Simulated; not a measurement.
Correlation energies from several functionals, in hartree. Species: Yb [Xe] 4f14 6s2; Lu+ [Xe] 4f14 6s2. Calculated with a radial shooting solver on a logarithmic mesh with Libxc functionals: non-relativistic Kohn-Sham, exchange-only B88, spin-polarised, spherical densities, point nucleus. Every spin shell is full or empty, so the densities are truly spherical. Functionals are evaluated on that one density, not self-consistently.

\begin{tabular}{lrr}
functional & Yb & Lu+ \\ \hline
PW92 & -7.1073 & -7.1818 \\
VWN5 & -7.1369 & -7.2116 \\
PZ & -7.1109 & -7.1860 \\
Wigner & -3.7641 & -3.7775 \\
P86 & -4.6508 & -4.6949 \\
PW91 & -4.4324 & -4.4763 \\
AM05 & -6.6740 & -6.7464 \\
TPSS & -4.1251 & -4.1644 \\
revTPSS & -4.1653 & -4.2036 \\
B95 & -5.1130 & -5.1741 \\
\end{tabular}

Of two timed runs behind this, the shorter took 0.32 s of wall time and the longer 0.34 s, on one thread (processor not recorded).
